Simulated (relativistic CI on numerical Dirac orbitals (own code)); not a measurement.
Computed by Dirac-Coulomb-Breit CI, separate exchange-only KLI orbitals for each configuration, QED by a radiative potential, unscaled Slater integrals (own radial code, finite nucleus).

CI space (outside the closed core 1s2): 2s2 2p5, 2s 2p6, 2s2 2p4 3s, 2s2 2p4 3p, 2s2 2p4 3d, 2p6 3s, 2p6 3p, 2s 2p5 3s, 2p6 3d, 2s 2p5 3p, 2s2 2p4 4s, 2s 2p5 3d, 2s2 2p4 4p, 2s2 2p4 4d, 2s2 2p4 4f, 2s2 2p3 3s2, 2s2 2p3 3s 3p, 2s2 2p4 5s, 2s2 2p3 3s 3d, 2s2 2p4 5p, 2s2 2p3 3p2, 2s2 2p4 5d, 2s2 2p4 5f, 2s2 2p4 5g, 2s2 2p3 3p 3d, 2s 2p5 4s, 2s 2p4 3s2, 2s2 2p3 3d2, 2s 2p5 4p, 2s 2p5 4d, 2s 2p5 4f, 2s 2p4 3s 3p, 2s 2p4 3s 3d, 2s 2p4 3p2, 2s 2p4 3p 3d, 2s 2p5 5s. Levels of other configurations are missing.

At this charge energies of transitions that change n are usually good to better than 1 %, and those within a shell (Δn = 0) to a few per cent.

Outline of the computed level scheme of Lr XCV. Lowest level of each configuration: 2s2 2p5 2P°_3/2 at 0.0 eV; 2s 2p6 2S_1/2 at 7795.9 eV; 2s2 2p4 3s 4P_5/2 at 16056.6 eV; 2s2 2p4 3p 2D°_5/2 at 16293.9 eV; 2s2 2p4 3d 2F_7/2 at 18509.4 eV; 2s 2p5 3s 4P°_5/2 at 23772.3 eV; 2s2 2p4 4s 4P_5/2 at 23823.8 eV; 2s2 2p4 4p 4P°_3/2 at 23919.4 eV; 2s 2p5 3p 2D_5/2 at 24014.4 eV.

Some strong electric-dipole decays among the lowest 45 levels: 2s2 2p4 3d 2P_3/2 → 2s2 2p5 2P°_3/2 (7.9e+15 s⁻¹); 2s2 2p4 3d 2D_5/2 → 2s2 2p5 2P°_3/2 (7.1e+15 s⁻¹); 2s2 2p4 3d 2D_5/2 → 2s2 2p5 2P°_3/2 (3.7e+15 s⁻¹); 2s2 2p4 3d 2P_1/2 → 2s2 2p5 2P°_3/2 (2.9e+15 s⁻¹); 2s 2p5 3p 2D_5/2 → 2s2 2p5 2P°_3/2 (2.3e+15 s⁻¹); 2s2 2p4 3d 4P_1/2 → 2s2 2p5 2P°_3/2 (1.7e+15 s⁻¹); 2s2 2p4 3s 2P_3/2 → 2s2 2p5 2P°_3/2 (1.3e+15 s⁻¹); 2s 2p5 3s 2P°_1/2 → 2s 2p6 2S_1/2 (9.1e+14 s⁻¹).

LS names give the leading component of a level, which can be under half, so a name can repeat, a term be missing and a line seem to break the LS rules.

Time and hardware: the run behind this took 2.7 s of wall time on one thread (processor not recorded).
